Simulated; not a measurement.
Results of a calculation; reference values are marked as such.
All-electron atom: Mt in [Rn] 5f14 6d7 7s2 (a chosen configuration; the ground configuration is not known). Level of theory: scalar-relativistic Kohn-Sham, PBEsol, spin-polarised, spherical densities, point nucleus; open shells are filled with parallel spins first (spin-orbit coupling, left out, can overturn this in heavy ions) (a radial shooting solver on a logarithmic mesh with Libxc functionals).

Radial electron density D(r) = 4 pi r^2 rho(r):

```
   r/bohr * D(r) (the largest magnitude, 226, reaches the edge; | marks zero)
 0.002579 |                               *
 0.003524 |                                    *
 0.004853 |                                        *
  0.00663 |                                        *
 0.009057 |                                     *
  0.01237 |                                  *
   0.0169 |                                     *
  0.02309 |                                               *
  0.03155 |                                                      *
  0.04345 |                                                *
  0.05936 |                                           *
  0.08109 |                                                   *
   0.1108 |                                                  *
   0.1513 |                                    *
   0.2068 |                                        *
   0.2825 |                                *
    0.389 |                *
   0.5314 |                *
    0.726 |           *
   0.9918 |     *
    1.355 |  *
    1.851 | *
    2.529 |*
    3.483 *
    4.758 *
      6.5 *
     8.88 *
```

D(r) has 5 maxima, at r = 0.00560, 0.0323, 0.0944, 0.222, 0.511 bohr, and minima at 0.0129, 0.0575, 0.161, 0.428 bohr, inside which lie 1.79, 10.52, 30.32, 62.86 electrons.

The calculation behind this took 0.58 s of wall time on one thread (processor not recorded).
